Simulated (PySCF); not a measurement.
The same groups moved round the core (benzothiophene methyl+silyl). Gas-phase values, no solvent. Strings in code marks are SMILES. All members: neutral, multiplicity 1. Level: M06-2X/def2-TZVP // B3LYP-D3(BJ)/def2-SVP (PySCF), beside PBE-D3(BJ)/def2-TZVP // B3LYP-D3(BJ)/def2-SVP (PySCF) at the same geometries.  Orbital energies are measured against the vacuum level.

```json
[
 {"species": "`Cc1c([SiH3])ccc2ccsc12`", "LUMO, PBE (eV)": "-1.95", "LUMO, M06-2X (eV)": "-0.42"},
 {"species": "`Cc1cc([SiH3])cc2sccc12`", "LUMO, PBE (eV)": "-1.95", "LUMO, M06-2X (eV)": "-0.41"},
 {"species": "`Cc1cc([SiH3])c2ccsc2c1`", "LUMO, PBE (eV)": "-1.90", "LUMO, M06-2X (eV)": "-0.34"},
 {"species": "`Cc1cc2c([SiH3])cccc2s1`", "LUMO, PBE (eV)": "-1.89", "LUMO, M06-2X (eV)": "-0.34"},
 {"species": "`Cc1cc2ccc([SiH3])cc2s1`", "LUMO, PBE (eV)": "-1.85", "LUMO, M06-2X (eV)": "-0.31"},
 {"species": "`Cc1cc2cccc([SiH3])c2s1`", "LUMO, PBE (eV)": "-1.80", "LUMO, M06-2X (eV)": "-0.21"},
 {"species": "`Cc1cc2cc([SiH3])ccc2s1`", "LUMO, PBE (eV)": "-1.72", "LUMO, M06-2X (eV)": "-0.15"},
 {"species": "`Cc1cc2sccc2cc1[SiH3]`", "LUMO, PBE (eV)": "-1.72", "LUMO, M06-2X (eV)": "withheld"}
]
```

Question: Fit y = a + b·x, y being the LUMO at the first level, to the 7 complete rows by least squares, with x = the PBE value in eV. Give a, b and the rms residual, and predict the withheld value.

Answer: Means of the 7 rows: x̄ = -1.8657, ȳ = -0.31143 eV. Σ(x − x̄)² = 0.041771 and Σ(x − x̄)(y − ȳ) = 0.049343, so b = 1.181 and a = ȳ − b·x̄ = 1.892 eV. The rms residual is 0.013 eV. At x = -1.72 the line gives -0.14 eV. The run for `Cc1cc2sccc2cc1[SiH3]` gave -0.12 eV, so the line is off by 0.02 eV, within twice the rms residual.

Codes: PySCF.
